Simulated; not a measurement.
Reactions of `[F][Sn]([F])([F])[GeH3]`.

Program: an electronic-structure code. Geometries: PBE0-D4/def2-TZVP. ΔE: electronic, gas phase. CCSD(T)/CBS adds triple-zeta CCSD(T) − MP2 to the extrapolated MP2 energy (def2 sets, frozen cores). This one scheme is used for every species. Functionals use def2-TZVPP. def2 core potentials past Kr. For As, Br, Ge, I, Sn outer-core shells are correlated without core-valence functions, which leaves a few kJ/mol of doubt a bond. Scalar relativity is left out up to krypton. Each species was taken in one conformer, which may not be the lowest.

```json
{"reaction": "`[F][Sn]([F])([F])[GeH3]` + `C=C1CS1` → `[GeH3]/[CH]=C1\\CS1` + `[F][SnH]([F])[F]`", "PBE0-D4 (kcal/mol)": "18.0", "PBE-D4 (kcal/mol)": "18.9", "CCSD/CBS(def2) (kcal/mol)": "17.4"}
{"reaction": "`[F][Sn]([F])([F])[GeH3]` + `O=C=N[SiH2]Cl` → `O=C=[N][Sn]([F])([F])[F]` + `Cl[SiH2][GeH3]`", "PBE0-D4 (kcal/mol)": "30.0", "PBE-D4 (kcal/mol)": "30.2", "CCSD/CBS(def2) (kcal/mol)": "29.9"}
{"reaction": "`[F][Sn]([F])([F])[GeH3]` + `O[SiH2]O` → `O[SiH2][O][GeH3]` + `[F][SnH]([F])[F]`", "PBE0-D4 (kcal/mol)": "9.8", "PBE-D4 (kcal/mol)": "11.3", "CCSD/CBS(def2) (kcal/mol)": "7.7"}
{"reaction": "`[F][Sn]([F])([F])[GeH3]` + `C=[CH][AlH2]` → `[AlH2][GeH3]` + `C=[CH][Sn]([F])([F])[F]`", "PBE0-D4 (kcal/mol)": "11.6", "PBE-D4 (kcal/mol)": "11.9", "CCSD/CBS(def2) (kcal/mol)": "11.4"}
{"reaction": "`[F][Sn]([F])([F])[GeH3]` + `FC(Cl)Br` → `[F][Sn]([F])([F])[F]` + `Cl[CH]([GeH3])Br`", "PBE0-D4 (kcal/mol)": "0.0", "PBE-D4 (kcal/mol)": "1.3", "CCSD/CBS(def2) (kcal/mol)": "-5.9"}
{"reaction": "`[F][Sn]([F])([F])[GeH3]` + `O[AsH2]` → `O[AsH][GeH3]` + `[F][SnH]([F])[F]`", "PBE0-D4 (kcal/mol)": "7.9", "PBE-D4 (kcal/mol)": "8.3", "CCSD/CBS(def2) (kcal/mol)": "8.8"}
{"reaction": "`[F][Sn]([F])([F])[GeH3]` + `C#CC(O)S` → `C#C[CH](O)[GeH3]` + `[F][Sn]([F])([F])[SH]`", "PBE0-D4 (kcal/mol)": "-1.5", "PBE-D4 (kcal/mol)": "-0.5", "CCSD/CBS(def2) (kcal/mol)": "-3.2"}
{"reaction": "`[F][Sn]([F])([F])[GeH3]` + `CN[SiH2]O` → `C[N]([GeH3])[SiH2]O` + `[F][SnH]([F])[F]`", "PBE0-D4 (kcal/mol)": "16.1", "PBE-D4 (kcal/mol)": "17.3", "CCSD/CBS(def2) (kcal/mol)": "14.4"}
{"reaction": "`[F][Sn]([F])([F])[GeH3]` + CH₃SH → `C[S][Sn]([F])([F])[F]` + GeH₄", "PBE0-D4 (kcal/mol)": "2.3", "PBE-D4 (kcal/mol)": "2.4", "CCSD/CBS(def2) (kcal/mol)": "2.2"}
{"reaction": "`[F][Sn]([F])([F])[GeH3]` + `[OH][GeH2][I]` → `[F][Sn]([F])([F])[I]` + `[OH][GeH2][GeH3]`", "PBE0-D4 (kcal/mol)": "9.0", "PBE-D4 (kcal/mol)": "9.0", "CCSD/CBS(def2) (kcal/mol)": "7.9"}
```

Give the CCSD(T)/CBS values in the same order. (An estimate is asked.)

The calculation gave: 16.9, 29.3, 7.9, 11.1, -6.4, 8.6, -3.3, 13.9, 1.4, 7.7 kcal/mol.

Largest T1 diagnostic: 0.016, for `O=C=[N][Sn]([F])([F])[F]`.

Wall-clock times of runs on species here (5 to 14 atoms): PBE-D4/def2-TZVPP single point (28 runs), 0.4 to 4.6 s each on 2 to 4 threads, plus one NVIDIA H100 GPU for one of the runs; PBE0-D4/def2-TZVPP single point (28 runs), 0.35 to 6 s each on 2 to 4 threads, plus one NVIDIA H100 GPU for one of the runs; PBE0-D4/def2-TZVP relaxation (28 runs), 2.5 to 85 s each on 2 to 4 threads, plus one NVIDIA H100 GPU for one of the runs; CCSD(T)/def2-TZVPP single point (28 runs), 1.4 s to 6.7 min each on 2 to 4 threads, plus one NVIDIA H100 GPU for 2 of the runs; PBE0-D4/def2-TZVP vibrational analysis (26 runs), 7.5 s to 3.5 min each on 2 to 4 threads. They ran on various AMD EPYC, Arm Neoverse and Intel Xeon processors (where recorded). Some hosts and some GPUs were shared, so the times are rough. The program was a development build.
